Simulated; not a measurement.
A set of 12 reactions (ligand exchange), with CCSD(T)/CBS values in kJ/mol:

| reaction | ΔE |
| --- | --- |
| `[AlH2][SiH]([SiH3])O[SiH3]` + `BS` → `BS[SiH3]` + `[AlH2][SiH2]O[SiH3]` | -45.2 |
| `[Cl][In]([Cl])[GeH3]` + H–F → `[F][In]([Cl])[GeH3]` + HCl | 57.5 |
| `B[Se][SiH2][SiH3]` + `NCS` → `BNCS` + `[SiH3][SiH2][SeH]` | -66.8 |
| `FB(F)C1CC1` + H₂Se → `FB(F)[SeH]` + `C1CC1` | -23.3 |
| `COB(F)F` + HCl → `FB(F)Cl` + CH₃OH | 59.0 |
| `CO[SiH2]CF` + `[NH2][GeH3]` → `CO[SiH2][NH][GeH3]` + `CF` | -95.6 |
| `C[SiH2][S][Ti]([Cl])([Cl])[Cl]` + `OB[SiH3]` → `C[SiH2]OB[SiH3]` + `[SH][Ti]([Cl])([Cl])[Cl]` | -3.8 |
| `N#CO[SiH3]` + `[OH][SnH3]` → `[SiH3][O][SnH3]` + `N#CO` | -14.6 |
| `CC1=C([SiH3])[Se]1` + `[CH3][AlH][OH]` → `[CH3][AlH][O][SiH3]` + `CC1=C[Se]1` | -67.1 |
| `C=C[SiH2][SnH3]` + HBr → `C=C[SiH2]Br` + `[SnH4]` | -67.6 |
| `B[CH]([AlH2])BN` + NH₃ → `NBN` + `B[CH2][AlH2]` | -52.4 |
| `[F][GeH2][NH][GeH3]` + H₂S → `[F][GeH2][SH]` + `[NH2][GeH3]` | -15.0 |

Isolated molecules relaxed with PBE0-D4/def2-TZVP; ΔE leaves out vibrations. CCSD(T)/CBS adds triple-zeta CCSD(T) − MP2 to the extrapolated MP2 energy (def2 sets, frozen cores). This one scheme is used for every species. Functionals use def2-TZVPP. B3LYP here is the variant with VWN-RPA as its local correlation; programs differ in this. Elements past krypton have def2 core potentials. For Br, Ge, In, Se, Sn, Ti outer-core shells are correlated without core-valence functions, which leaves a few kJ/mol of doubt a bond. Scalar relativity is left out up to krypton. Each species was taken in one conformer, which may not be the lowest.

(1) Give the mean, mean absolute and largest difference (level minus CCSD(T)/CBS, kJ/mol) for: PBE-D4, PBE0-D4, B3LYP-D4, ωB97X-V, ωB97M-V, B2PLYP, PBE, r2SCAN, B3LYP, HF/def2-TZVPP, SCS-MP2/def2-TZVPP, CCSD/def2-TZVPP, CCSD(T)/def2-TZVPP, MP2/CBS(def2). (Estimate.)

The largest T1 diagnostic in the set is 0.026, for `[SH][Ti]([Cl])([Cl])[Cl]` (customary mark 0.02).

CCSD(T)/CBS is a level of theory with its own doubt, and the functionals carry their triple-zeta basis error, so these figures describe this set and don't rank the functionals.

## Answers

(1) The program gave:
```
             level   mean  mean absolute  largest
            PBE-D4    2.9            9.3     16.0
           PBE0-D4    1.5            5.1    -10.9
          B3LYP-D4   -2.2            4.1     -9.9
           ωB97X-V   -2.6            4.1     -8.0
           ωB97M-V   -2.5            3.6     -8.4
            B2PLYP   -4.0            4.9    -12.3
               PBE    0.8            8.8    -16.3
            r2SCAN   -1.6            4.7    -11.2
             B3LYP   -5.5            7.9    -18.9
     HF/def2-TZVPP  -11.4           13.7    -38.5
SCS-MP2/def2-TZVPP   -3.0            3.7     -7.9
   CCSD/def2-TZVPP   -2.1            3.3    -10.6
CCSD(T)/def2-TZVPP   -0.4            1.4     -3.4
     MP2/CBS(def2)   -0.2            4.1     -9.3
```

Wall times of runs on species here (2 to 14 atoms): PBE-D4/def2-TZVPP single point (46 runs), 0.2 to 9 s each on 2 to 4 threads, plus one NVIDIA H100 GPU for 2 of the runs; B97M-V/def2-TZVPP single point (40 runs), 0.45 to 17 s each on 2 to 4 threads, plus one NVIDIA H100 GPU for one of the runs; wB97M-V/def2-TZVPP single point (46 runs), 0.55 to 27 s each on 2 to 4 threads, plus one NVIDIA H100 GPU for 2 of the runs; PBE0-D4/def2-TZVP vibrational analysis (40 runs), 1.2 s to 3.7 min each on 2 to 4 threads, plus one NVIDIA H100 GPU for 2 of the runs. They ran on various AMD EPYC, Arm Neoverse and Intel Xeon processors (where recorded). Some hosts and some GPUs were shared, so the times are rough. The program was a development build.
